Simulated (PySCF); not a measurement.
Isomers of C5H9N3Si.

All values: PBE0/pcSseg-1 (PySCF) at GFN2-xTB geometries, gas phase, one conformer each.

**Question.** Rank by dipole moment, lowest first.
A. `[SiH3:1][n:2]1[n:3][n:4][cH:5][c:6]1[CH:7]1[CH2:8][CH2:9]1` with C5–C6–C7–C8 35°
B. `[CH3:1][NH:2][SiH2:3][c:4]1[cH:5][n:6][cH:7][cH:8][n:9]1` with C1–N2–Si3–C4 177°, N2–Si3–C4–C5 -56°
C. `[CH3:1][NH:2][SiH2:3][c:4]1[cH:5][cH:6][n:7][cH:8][n:9]1` with C1–N2–Si3–C4 -179°, N2–Si3–C4–C5 -18°
D. `[CH3:1][NH:2][SiH2:3][c:4]1[n:5][cH:6][cH:7][cH:8][n:9]1` with C1–N2–Si3–C4 176°, N2–Si3–C4–N5 -14°
E. `[SiH3:1][c:2]1[cH:3][n:4][n:5][n:6]1[CH:7]1[CH2:8][CH2:9]1` with N5–N6–C7–C8 -15°

**Answer.** B (1.22 D), D (2.45 D), C (3.33 D), E (4.17 D), A (4.94 D).

**Question.** Rank by LUMO energy, highest first.
A. `[SiH3:1][c:2]1[cH:3][n:4][n:5][n:6]1[CH:7]1[CH2:8][CH2:9]1` with N5–N6–C7–C8 -15°
B. `[CH3:1][NH:2][SiH2:3][c:4]1[cH:5][cH:6][n:7][cH:8][n:9]1` with C1–N2–Si3–C4 -179°, N2–Si3–C4–C5 -18°
C. `[SiH3:1][n:2]1[n:3][n:4][cH:5][c:6]1[CH:7]1[CH2:8][CH2:9]1` with C5–C6–C7–C8 35°
D. `[CH3:1][NH:2][SiH2:3][c:4]1[n:5][cH:6][cH:7][cH:8][n:9]1` with C1–N2–Si3–C4 176°, N2–Si3–C4–N5 -14°

**Answer.** C (-0.09 eV), A (-0.51 eV), D (-1.23 eV), B (-1.41 eV).

**Question.** Rank by the highest IAO charge on any atom, lowest value first.
A. `[SiH3:1][c:2]1[cH:3][n:4][n:5][n:6]1[CH:7]1[CH2:8][CH2:9]1` with N5–N6–C7–C8 -15°
B. `[SiH3:1][n:2]1[n:3][n:4][cH:5][c:6]1[CH:7]1[CH2:8][CH2:9]1` with C5–C6–C7–C8 35°
C. `[CH3:1][NH:2][SiH2:3][c:4]1[n:5][cH:6][cH:7][cH:8][n:9]1` with C1–N2–Si3–C4 176°, N2–Si3–C4–N5 -14°

**Answer.** A (+0.602 e), B (+0.749 e), C (+0.908 e).

All values together:

| SMILES | μ (D) | HOMO (eV) | LUMO (eV) | lowest IAO charge (e) | highest IAO charge (e) | lowest Hirshfeld charge (e) | highest Hirshfeld charge (e) |
| --- | --- | --- | --- | --- | --- | --- | --- |
| CN[SiH2]c1cnccn1 | 1.22 | -6.85 | -1.47 | -0.679 (N) | +0.901 (Si) | -0.247 (N) | +0.360 (Si) |
| [SiH3]n1nncc1C1CC1 | 4.94 | -6.95 | -0.09 | -0.281 (C) | +0.749 (Si) | -0.140 (N) | +0.386 (Si) |
| [SiH3]c1cnnn1C1CC1 | 4.17 | -7.48 | -0.51 | -0.294 (C) | +0.602 (Si) | -0.146 (N) | +0.319 (Si) |
| CN[SiH2]c1cccnn1 | 4.30 | -6.51 | -1.34 | -0.680 (N) | +0.895 (Si) | -0.245 (N) | +0.365 (Si) |
| CN[SiH2]c1ccncn1 | 3.33 | -6.89 | -1.41 | -0.681 (N) | +0.907 (Si) | -0.248 (N) | +0.359 (Si) |
| CN[SiH2]c1ncccn1 | 2.45 | -6.44 | -1.23 | -0.683 (N) | +0.908 (Si) | -0.248 (N) | +0.351 (Si) |

Conformers: `[CH3:1][NH:2][SiH2:3][c:4]1[cH:5][n:6][cH:7][cH:8][n:9]1` with C1–N2–Si3–C4 177°, N2–Si3–C4–C5 -56°; `[SiH3:1][n:2]1[n:3][n:4][cH:5][c:6]1[CH:7]1[CH2:8][CH2:9]1` with C5–C6–C7–C8 35°; `[SiH3:1][c:2]1[cH:3][n:4][n:5][n:6]1[CH:7]1[CH2:8][CH2:9]1` with N5–N6–C7–C8 -15°; `[CH3:1][NH:2][SiH2:3][c:4]1[cH:5][cH:6][cH:7][n:8][n:9]1` with C1–N2–Si3–C4 56°, N2–Si3–C4–C5 40°; `[CH3:1][NH:2][SiH2:3][c:4]1[cH:5][cH:6][n:7][cH:8][n:9]1` with C1–N2–Si3–C4 -179°, N2–Si3–C4–C5 -18°; `[CH3:1][NH:2][SiH2:3][c:4]1[n:5][cH:6][cH:7][cH:8][n:9]1` with C1–N2–Si3–C4 176°, N2–Si3–C4–N5 -14°.

Cost: 6 timed runs behind this (PBE0/pcSseg-1 NMR shielding; inputs of 18 atoms) needed 31 s to 2.7 min of wall time each (median 69 s), on one thread of various Arm Neoverse processors (where recorded). Some hosts were shared, so the times are rough.
